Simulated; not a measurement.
Input:

Input:
```yaml
crystal:
  periodic: [false, false, false]
  atoms:
    - {symbol: B, position_ang: [-0.66503886, 0.05057511, -0.01894431]}
    - {symbol: N, position_ang: [0.70388039, 0.07004987, 0.02414072]}
    - {symbol: H, position_ang: [-1.37605239, -0.96558513, -0.07461875]}
    - {symbol: H, position_ang: [-1.30721419, 1.10293443, -0.00402462]}
    - {symbol: H, position_ang: [1.08129813, -0.88057398, 0.00437982]}
basis:
  gaussian:
    orbitals: aug-cc-pVDZ
total_charge: -1
magnetization: {spin_polarized: false}
correlation: {method: ccsd_t, electrons: outside_noble_gas}
output: {forces: true}
```

**Question.** Predict the final energy.

**Answer.** -81.20338 Eh (CCSD(T)/aug-cc-pVDZ). The basis has 73 functions.
